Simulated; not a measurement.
Results of a calculation; reference values are marked as such.
Mn+, 24 electrons, occupied as [Ar] 3d4.5 4s1 5s0.5 (fractional occupations, a model configuration). Level of theory: scalar-relativistic Kohn-Sham, PBE, spin-polarised, spherical densities, finite nucleus; open shells are filled with parallel spins first; Fermi nuclear charge, rms radius 3.7057 fm (a radial shooting solver on a logarithmic mesh with Libxc functionals).

Unscreened Slater integrals over Kohn-Sham orbitals (eV). They are taken over the spin-up orbitals. Empty in this configuration: 4p.

integral     value
F0(5s,5s)   3.7644
F0(5s,4s)   4.7138
G0(5s,4s)  0.28207
F0(5s,3d)   5.0607
G2(5s,3d)  0.19496
F0(5s,3p)   5.1086
G1(5s,3p)  0.12846
F0(5s,4p)   4.5794
G1(5s,4p)  0.53035
F0(4s,4s)   9.4182
F0(4s,3d)   11.768
G2(4s,3d)   1.5510
F0(4s,3p)   12.060
G1(4s,3p)  0.80786
F0(4s,4p)   8.3981
G1(4s,4p)   5.4574
F0(3d,3d)   22.722
F2(3d,3d)   10.459
F4(3d,3d)   6.4968
F0(3d,3p)   24.772
F2(3d,3p)   11.664
G1(3d,3p)   14.480
G3(3d,3p)   8.7523
F0(3d,4p)   9.8687
F2(3d,4p)   2.2970
G1(3d,4p)   1.0105
G3(3d,4p)  0.84127
F0(3p,3p)   27.405
F2(3p,3p)   13.719
F0(3p,4p)   10.054
F2(3p,4p)   1.8453
G0(3p,4p)  0.46499
G2(3p,4p)  0.53429
F0(4p,4p)   7.6735
F2(4p,4p)   4.0267

Derived for the open shells (J is the average intra-shell exchange parameter used in DFT+U). 3d: Racah B = F2/49 - 5 F4/441 = 0.1398 eV, C = 35 F4/441 = 0.5156 eV, C/B = 3.69, F4/F2 = 0.621, J = (F2 + F4)/14 = 1.211 eV.

Cost: the run behind this took 0.21 s of wall time on one thread (processor not recorded).
